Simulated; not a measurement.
Ionisation ladder of dubnium, from Db I to Db IV. Each ion is in the ground configuration listed by NIST, and IE = E(next ion) - E(this ion). All-electron calculation, scalar-relativistic Kohn-Sham, PBE, spin-polarised, spherical densities, finite nucleus; open shells are filled with parallel spins first (spin-orbit coupling, left out, can overturn this in heavy ions); Fermi nuclear charge, rms radius 5.96 fm (estimated from 0.836 A^(1/3) + 0.57 fm). Program: a radial shooting solver on a logarithmic mesh with Libxc functionals.

species      configuration  E (hartree)  IE, Delta-SCF (eV)  IE, NIST (eV)    kind  error (eV)
Db I     [Rn] 5f14 6d3 7s2  -39448.2666               7.173            6.8  theory      +0.373
Db II    [Rn] 5f14 6d2 7s2  -39448.0030              16.067             14  theory      +2.067
Db III   [Rn] 5f14 6d2 7s1  -39447.4126              25.218             23  theory      +2.118
Db IV        [Rn] 5f14 6d2  -39446.4858              33.178             33  theory      +0.178

Reference values: NIST Atomic Spectra Database (exp. = measured, semi-emp. = semi-empirical, theory = theoretical value adopted there). Errors are taken from the NIST values before rounding. The ionisation energy per charge of the ion left behind rises most, in proportion, at Db II ([Rn] 5f14 6d2 7s2), from 7.173 to 8.033 eV. Open shells are spherical and high-spin; term and fine-structure splittings are not resolved. Spin-orbit splitting is averaged out at the scalar-relativistic level.

Run times: 5 timed runs behind this needed 0.35 to 2.9 s of wall time each (median 0.36 s), on one thread (processor not recorded).
